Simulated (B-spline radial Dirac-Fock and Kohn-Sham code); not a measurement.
Auger decay of the 3d3/2 hole in Pa⁴⁺

System: the Pa⁴⁺ ion, configuration [Rn] 5f1.

The run's input, task.json:

```json
{"items": [{
  "Z": 91,
  "q": 4,
  "cfg": [[1, 0, 2], [2, 0, 2], [2, 1, 6], [3, 0, 2], [3, 1, 6], [3, 2, 10], [4, 0, 2], [4, 1, 6], [4, 2, 10], [4, 3, 14], [5, 0, 2], [5, 1, 6], [5, 2, 10], [5, 3, 1], [6, 0, 2], [6, 1, 6]],
  "A": 231,
  "rrms": 5.6995,
  "do": ["binding", "quiet", "decay"],
  "holes": ["K", "L1", "L2", "L3", "M1", "M2", "M3", "M4", "M5", "N1", "N2", "N3", "N4", "N5", "N6", "N7"]
}]}
```

Launch: `python xray_run.py task.json out`

Method: independent-particle radiative and Coulomb Auger rates from relativistic LDA hole-state orbitals, with Dirac-Fock energies. Computed with an atomic code on a B-spline grid. Kinetic energies are configuration averages from the vacuum level; the two-hole energies are estimated from single-hole states.

| transition | kinetic energy (eV) | width (meV) | share (%) |
| --- | --- | --- | --- |
| M4-M5O5 | 5.88 | 26.9 | 0.8 |
| M4-N1N4 | 1380.2 | 103 | 3.1 |
| M4-N2N4 | 1547.0 | 92.7 | 2.8 |
| M4-N3N4 | 1760.7 | 178 | 5.5 |
| M4-N1N6 | 1762.7 | 58.1 | 1.8 |
| M4-N2N6 | 1926.7 | 42.5 | 1.3 |
| M4-N2N7 | 1934.9 | 22.8 | 0.7 |
| M4-N4N4 | 2021.0 | 167 | 5.1 |
| M4-N4N5 | 2060.7 | 327 | 10.0 |
| M4-N4N6 | 2407.5 | 205 | 6.3 |
| M4-N4N7 | 2414.1 | 242 | 7.4 |
| M4-N3O4 | 2429.7 | 22.7 | 0.7 |
| M4-N5N6 | 2444.7 | 242 | 7.4 |
| M4-N4O1 | 2472.3 | 23.2 | 0.7 |
| M4-N4O2 | 2538.2 | 21.8 | 0.7 |
| M4-N4O3 | 2589.8 | 40.6 | 1.2 |
| M4-N4O4 | 2690.6 | 52.7 | 1.6 |
| M4-N4O5 | 2698.1 | 60.3 | 1.8 |
| M4-N5O4 | 2730.2 | 41.6 | 1.3 |
| M4-N6N6 | 2788.6 | 239 | 7.3 |
| M4-N6N7 | 2797.6 | 685 | 21.0 |
| M4-N6O4 | 3074.5 | 28.7 | 0.9 |
| M4-N6O5 | 3082.3 | 42.4 | 1.3 |
| M4-N7O4 | 3084.2 | 27.9 | 0.9 |

The listed channels hold 92 % of the non-radiative rate. Summed by principal shells, of 3.26 eV in all: MNN 83.0 %, MNO 13.8 %, MMO 1.3 %, MNP 0.8 %, MOO 0.8 %, MMP 0.3 %.
